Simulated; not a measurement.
Results of a calculation; reference values are marked as such.
Correlation energies from several functionals, in hartree. Species: Am2+ [Rn] 5f7; Br2+ [Ar] 3d10 4s2 4p3; Ac3+ [Rn]; Cs+ [Xe]; Tl3+ [Xe] 4f14 5d10. Level of theory: non-relativistic Kohn-Sham, PBE, spin-polarised, spherical densities, point nucleus (a radial shooting solver on a logarithmic mesh with Libxc functionals). Every spin shell is full or empty, so the densities are truly spherical. Functionals are evaluated on that one density, not self-consistently.

functional     Am2+     Br2+     Ac3+      Cs+     Tl3+
PW92        -9.9571  -3.0374  -9.1867  -5.2404  -8.3075
VWN5        -9.9966  -3.0520  -9.2230  -5.2627  -8.3415
Chachiyo    -9.8470  -2.9919  -9.0911  -5.1732  -8.2187
PBE         -5.9408  -1.6090  -5.4263  -2.9490  -4.8945
PBEsol      -6.6259  -1.8425  -6.0658  -3.3312  -5.4704
LYP         -5.1168  -1.6039  -4.7394  -2.7713  -4.3066
PW91        -6.3633  -1.7508  -5.8217  -3.1838  -5.2509
AM05        -9.4194  -2.8080  -8.6727  -4.8891  -7.8356
TPSS        -5.9378  -1.6123  -5.4239  -2.9509  -4.8921
revTPSS     -5.9815  -1.6358  -5.4665  -2.9853  -4.9296
SCAN        -5.9934  -1.6145  -5.4476  -2.9371  -4.9034
r2SCAN      -6.0045  -1.6274  -5.4690  -2.9562  -4.9172

Cost: 5 timed runs behind this needed 0.16 to 0.28 s of wall time each (median 0.24 s), on one thread (processor not recorded).
